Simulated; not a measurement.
Reactions of `N[Si](F)([SiH3])S`.

Computed with an electronic-structure code on PBE0-D4/def2-TZVP structures; ΔE is electronic, products minus reactants. CBS: MP2 limit from def2 TZ/QZ plus the TZ coupled-cluster correction, frozen cores. This one scheme is used for every species. DFT in def2-TZVPP. For Ge, Ti outer-core shells are correlated without core-valence functions, which leaves a few kJ/mol of doubt a bond. Scalar relativity is left out up to krypton. One conformer a species, not always the lowest.

| reaction | HF/CBS(def2) (kcal/mol) | PBE0-D4 (kcal/mol) | ωB97M-V (kcal/mol) | CCSD/CBS(def2) (kcal/mol) | CCSD(T)/CBS(def2) (kcal/mol) |
| --- | --- | --- | --- | --- | --- |
| `N[Si](F)([SiH3])S` + `O[Si](O)(O)F` → `O[Si](O)(F)O[SiH3]` + `N[SiH](F)S` | -35.0 | -22.2 | -27.0 | -27.9 | -26.7 |
| `N[Si](F)([SiH3])S` + `[OH][Ti]([OH])([F])[Cl]` → `O[Si](F)([SiH3])S` + `[NH2][Ti]([OH])([F])[Cl]` | 2.1 | 2.9 | 2.7 | 1.7 | 1.6 |
| `N[Si](F)([SiH3])S` → `N[SiH3]` + `F[Si]S` | 36.4 | 44.5 | 37.8 | 40.6 | 41.0 |
| `N[Si](F)([SiH3])S` + `OCS[SiH3]` → `F[SiH]([SiH3])S` + `NC(O)S[SiH3]` | 26.0 | 24.6 | 25.2 | 26.0 | 25.7 |
| `N[Si](F)([SiH3])S` + `C[O][Al]([NH2])[Cl]` → `CO[Si](N)(F)[SiH3]` + `[NH2][Al]([SH])[Cl]` | -7.7 | -5.6 | -5.9 | -6.4 | -6.3 |
| `N[Si](F)([SiH3])S` + `CN[SiH2]Cl` → `[SiH3]CN[SiH2]Cl` + `N[SiH](F)S` | 0.1 | 4.0 | 0.8 | 1.5 | 1.7 |
| `N[Si](F)([SiH3])S` → `N[SiH2][SiH](F)S` | 7.7 | 6.7 | 7.0 | 7.1 | 7.0 |
| `N[Si](F)([SiH3])S` + H₂ → `N[SiH]([SiH3])S` + H–F | 31.8 | 30.2 | 33.0 | 31.2 | 31.6 |
| `N[Si](F)([SiH3])S` + `F[SiH](F)[GeH3]` → `N[SiH]([SiH3])S` + `F[Si](F)(F)[GeH3]` | -2.1 | -1.7 | -1.3 | -1.9 | -1.9 |
| `N[Si](F)([SiH3])S` → `N[SiH](F)S` + `[SiH2]` | 47.6 | 59.7 | 52.9 | 53.2 | 54.7 |

Largest T1 diagnostic: 0.024, for `[NH2][Ti]([OH])([F])[Cl]`.

Wall times of runs on species here (2 to 14 atoms): PBE0-D4/def2-TZVPP single point (24 runs), 0.05 to 5.5 s each on 2 to 4 threads, plus one NVIDIA H100 GPU for one of the runs; CCSD(T)/def2-TZVPP single point (24 runs), 0.1 s to 6.6 min each on 2 to 4 threads, plus one NVIDIA H100 GPU for one of the runs. They ran on various AMD EPYC, Arm Neoverse and Intel Xeon processors (where recorded). Some hosts and some GPUs were shared with other jobs. The program was a development build.
